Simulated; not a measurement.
Values are calculated unless marked as measured or tabulated.
The radium ion Ra4+, configuration [Hg] 6p4 (the NIST ground configuration). Code: a radial shooting solver on a logarithmic mesh with Libxc functionals. Model: scalar-relativistic Kohn-Sham, LDA (Slater exchange, Perdew-Wang correlation), spin-unpolarised, spherical densities, point nucleus.

Local quantities along the radius. ELF = 1/(1 + alpha^2) is the electron localisation function; alpha = (tau - tau_W)/tau_unif compares the Pauli kinetic energy density with that of the uniform gas. tau is taken from the large components.

| r (bohr) | ELF | alpha |
|---|---|---|
| 0.001032 | 1.000 | 0.02168 |
| 0.001191 | 0.999 | 0.02302 |
| 0.001376 | 0.999 | 0.02465 |
| 0.001602 | 0.999 | 0.02677 |
| 0.00185 | 0.999 | 0.02926 |
| 0.002154 | 0.999 | 0.03258 |
| 0.002487 | 0.999 | 0.03659 |
| 0.002872 | 0.998 | 0.04174 |
| 0.003344 | 0.998 | 0.04889 |
| 0.003862 | 0.997 | 0.05796 |
| 0.004496 | 0.995 | 0.07107 |
| 0.005192 | 0.992 | 0.08845 |
| 0.005996 | 0.987 | 0.1131 |
| 0.006981 | 0.978 | 0.1515 |
| 0.008062 | 0.959 | 0.2061 |
| 0.009385 | 0.920 | 0.2945 |
| 0.01084 | 0.848 | 0.4229 |
| 0.01252 | 0.727 | 0.6124 |
| 0.01457 | 0.560 | 0.8858 |
| 0.01683 | 0.420 | 1.175 |
| 0.01959 | 0.342 | 1.387 |
| 0.02263 | 0.346 | 1.375 |
| 0.02613 | 0.423 | 1.168 |
| 0.03042 | 0.555 | 0.8948 |
| 0.03513 | 0.671 | 0.6998 |
| 0.0409 | 0.737 | 0.5979 |
| 0.04723 | 0.733 | 0.6036 |
| 0.05455 | 0.655 | 0.7250 |
| 0.06351 | 0.501 | 0.9979 |
| 0.07334 | 0.374 | 1.293 |
| 0.0847 | 0.360 | 1.332 |
| 0.09861 | 0.479 | 1.043 |
| 0.1139 | 0.630 | 0.7667 |
| 0.1326 | 0.707 | 0.6430 |
| 0.1531 | 0.662 | 0.7145 |
| 0.1768 | 0.483 | 1.034 |
| 0.2058 | 0.309 | 1.494 |
| 0.2377 | 0.348 | 1.369 |
| 0.2768 | 0.558 | 0.8893 |
| 0.3196 | 0.697 | 0.6586 |
| 0.3691 | 0.708 | 0.6429 |
| 0.4297 | 0.589 | 0.8355 |
| 0.4963 | 0.398 | 1.231 |
| 0.5777 | 0.318 | 1.463 |
| 0.6672 | 0.448 | 1.109 |
| 0.7706 | 0.622 | 0.7796 |
| 0.8971 | 0.654 | 0.7270 |
| 1.036 | 0.556 | 0.8933 |
| 1.206 | 0.415 | 1.186 |
| 1.393 | 0.374 | 1.295 |
| 1.609 | 0.459 | 1.085 |
| 1.873 | 0.603 | 0.8111 |
| 2.163 | 0.666 | 0.7079 |
| 2.518 | 0.607 | 0.8052 |
| 2.908 | 0.420 | 1.175 |
| 3.358 | 0.180 | 2.135 |
| 3.909 | 0.038 | 5.032 |
| 4.515 | 0.005 | 14.22 |
| 5.256 | 0.000 | 55.57 |

On this mesh the ELF has minima near r = 0.020, 0.085, 0.21, 0.58, 1.4 bohr, which separate the shells, and maxima near 0.041 (0.74), 0.13 (0.71), 0.37 (0.71), 0.90 (0.65), 2.2 (0.67).

Timing: the run behind this took 0.15 s on one thread (processor not recorded).
